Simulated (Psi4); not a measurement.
H2F4Ga2, singlet, at the geometry of the source list; B3LYP/def2-SVP (Psi4).

Psi4 was given this input:
```
memory 2 GB

molecule {
0 1
Ga    1.26510000    0.00000000    0.00000000
Ga   -1.26510000    0.00000000   -0.00000000
H    -0.00000000    1.33270000   -0.00000000
F     2.08290000   -0.00000000    1.52740000
F     2.08290000   -0.00000000   -1.52740000
H    -0.00000000   -1.33270000   -0.00000000
F    -2.08290000   -0.00000000    1.52740000
F    -2.08290000   -0.00000000   -1.52740000
}

set {
  basis def2-svp
  level_shift 1.0
}

energy('b3lyp')
print_variables()
```

Output, abridged:

```
   => Loading Basis Set <=

    Name: DEF2-SVP
    Role: ORBITAL
    Keyword: BASIS

         ---------------------------------------------------------
                                   SCF
               by Justin Turney, Rob Parrish, Andy Simmonett
                          and Daniel G. A. Smith
                              RKS Reference
         ---------------------------------------------------------

  ==> Geometry <==

    Molecular point group: d2h
    Full point group: D2h

    Geometry (in Angstrom), charge = 0, multiplicity = 1:

       Center              X                  Y                   Z               Mass
    ------------   -----------------  -----------------  -----------------  -----------------
         GA           1.265100000000     0.000000000000     0.000000000000    68.925573500000
         GA          -1.265100000000    -0.000000000000     0.000000000000    68.925573500000
         H           -0.000000000000     1.332700000000     0.000000000000     1.007825032230
         F            2.082900000000     0.000000000000     1.527400000000    18.998403162730
         F            2.082900000000     0.000000000000    -1.527400000000    18.998403162730
         H            0.000000000000    -1.332700000000     0.000000000000     1.007825032230
         F           -2.082900000000    -0.000000000000     1.527400000000    18.998403162730
         F           -2.082900000000    -0.000000000000    -1.527400000000    18.998403162730

  Running in d2h symmetry.

  Rotational constants: A =      0.09320  B =      0.03043  C =      0.02317 [cm^-1]
  Rotational constants: A =   2794.16641  B =    912.39475  C =    694.57090 [MHz]
  Nuclear repulsion =  816.584067234365648

  Charge       = 0
  Multiplicity = 1
  Electrons    = 100
  Nalpha       = 50
  Nbeta        = 50

  ==> Algorithm <==

  SCF Algorithm Type is DF.
  DIIS enabled.
  MOM disabled.
  Fractional occupation disabled.
  Guess Type is SAD.
  Energy threshold   = 1.00e-06
  Density threshold  = 1.00e-06
  Integral threshold = 1.00e-12

  ==> Primary Basis <==

  Basis Set: DEF2-SVP
    Blend: DEF2-SVP
    Number of shells: 54
    Number of basis functions: 130
    Number of Cartesian functions: 140
    Spherical Harmonics?: true
    Max angular momentum: 2

  ==> DFT Potential <==

   => LibXC <=

    Version 7.1.2
    S. Lehtola, C. Steigemann, M. J. T. Oliveira, and M. A. L. Marques,  SoftwareX 7, 1–5 (2018) (10.1016/j.softx.2017.11.002)

   => Composite Functional: B3LYP <=

    B3LYP Hyb-GGA Exchange-Correlation Functional

    P. J. Stephens, F. J. Devlin, C. F. Chabalowski, and M. J. Frisch,  J. Phys. Chem. 98, 11623 (1994) (10.1021/j100096a001)

    Deriv               =              1
    GGA                 =           TRUE
    Meta                =          FALSE

    Exchange Hybrid     =           TRUE
    MP2 Hybrid          =          FALSE

   => Exchange Functionals <=

    0.0800   Slater exchange
    0.7200         Becke 88

   => Exact (HF) Exchange <=

    0.2000               HF

   => Correlation Functionals <=

    0.1900   Vosko, Wilk & Nusair (VWN5_RPA)
    0.8100   Lee, Yang & Parr

   => LibXC Density Thresholds  <==

    XC_HYB_GGA_XC_B3LYP:  1.00E-15

   => Molecular Quadrature <=

    Radial Scheme          =       TREUTLER
    Pruning Scheme         =           NONE
    Nuclear Scheme         =       TREUTLER

    Blocking Scheme        =         OCTREE
    BS radius alpha        =              1
    Pruning alpha          =              1
    Radial Points          =             75
    Spherical Points       =            302
    Total Points           =         172660
    Total Blocks           =           1351
    Max Points             =            256
    Max Functions          =            113
    Weights Tolerance      =       1.00E-15

   => Loading Basis Set <=

    Name: (DEF2-SVP AUX)
    Role: JKFIT
    Keyword: DF_BASIS_SCF

  ==> Integral Setup <==

[...]
    Mask sparsity (%):      11.8935
    Fitting Condition:        1E-10

   => Auxiliary Basis Set <=

  Basis Set: (DEF2-SVP AUX)
    Blend: DEF2-UNIVERSAL-JKFIT
    Number of shells: 232
    Number of basis functions: 876
    Number of Cartesian functions: 1154
    Spherical Harmonics?: true
    Max angular momentum: 5

  Minimum eigenvalue in the overlap matrix is 1.4680729196E-02.
  Reciprocal condition number of the overlap matrix is 3.8402902390E-03.
    Using symmetric orthogonalization.

  ==> Pre-Iterations <==

  SCF Guess: Superposition of Atomic Densities via on-the-fly atomic UHF (no occupation information).

   -------------------------
    Irrep   Nso     Nmo
   -------------------------
     Ag        28      28
     B1g       12      12
     B2g       17      17
     B3g        8       8
     Au         7       7
     B1u       18      18
     B2u       14      14
     B3u       26      26
   -------------------------
    Total     130     130
   -------------------------

  ==> Iterations <==

                           Total Energy        Delta E     RMS |[F,P]|

   @DF-RKS iter SAD: -4242.88034375142524   -4.24288e+03   0.00000e+00
   @DF-RKS iter   1: -4246.53333171309532   -3.65299e+00   7.03432e-02 ADIIS/DIIS/SHIFT
   @DF-RKS iter   2: -4248.55656322826508   -2.02323e+00   5.32436e-02 ADIIS/DIIS/SHIFT
   @DF-RKS iter   3: -4249.66518509288017   -1.10862e+00   7.74307e-03 ADIIS/DIIS
   @DF-RKS iter   4: -4249.70849920676210   -4.33141e-02   1.83447e-03 ADIIS/DIIS
   @DF-RKS iter   5: -4249.71011784831262   -1.61864e-03   1.95089e-04 ADIIS/DIIS
   @DF-RKS iter   6: -4249.71012839761534   -1.05493e-05   1.82045e-04 ADIIS/DIIS
   @DF-RKS iter   7: -4249.71015729602368   -2.88984e-05   7.05334e-06 DIIS
   @DF-RKS iter   8: -4249.71015737947528   -8.34516e-08   6.81737e-07 DIIS
  Energy and wave function converged.

  ==> Post-Iterations <==

   Electrons on quadrature grid:
      Ntotal   =   99.9999023942 ; deviation = -9.761e-05

    Orbital Energies [Eh]
    ---------------------

    Doubly Occupied:

[...]
    Virtual:

[...]
    Final Occupation by Irrep:
             Ag   B1g   B2g   B3g    Au   B1u   B2u   B3u
    DOCC [    12,    4,    7,    2,    2,    7,    5,   11 ]
    NA   [    12,    4,    7,    2,    2,    7,    5,   11 ]
    NB   [    12,    4,    7,    2,    2,    7,    5,   11 ]

  @DF-RKS Final Energy: -4249.71015737947528

   => Energetics <=

    Nuclear Repulsion Energy =            816.5840672343656479
    One-Electron Energy =               -7553.3874828125044587
    Two-Electron Energy =                2642.4802588197194382
    DFT Exchange-Correlation Energy =    -155.3870006210556483
    Empirical Dispersion Energy =           0.0000000000000000
    VV10 Nonlocal Energy =                  0.0000000000000000
    Total Energy =                      -4249.7101573794752767

Computation Completed

Properties will be evaluated at   0.000000,   0.000000,   0.000000 [a0]

Properties computed using the SCF density matrix

 Multipole Moments:

 ------------------------------------------------------------------------------------
     Multipole            Electronic (a.u.)      Nuclear  (a.u.)        Total (a.u.)
 ------------------------------------------------------------------------------------

 L = 1.  Multiply by 2.5417464519 to convert [e a0] to [Debye]
 Dipole X            :          0.0000000            0.0000000            0.0000000
 Dipole Y            :          0.0000000           -0.0000000           -0.0000000
 Dipole Z            :          0.0000000            0.0000000            0.0000000
 Magnitude           :                                                    0.0000000

 ------------------------------------------------------------------------------------

  Variable Map:
  ----------------------------------------------------------------------------
[...]
  Array Variable Map:
  ----------------------------------------------------------------------------
[...]
[...]
```
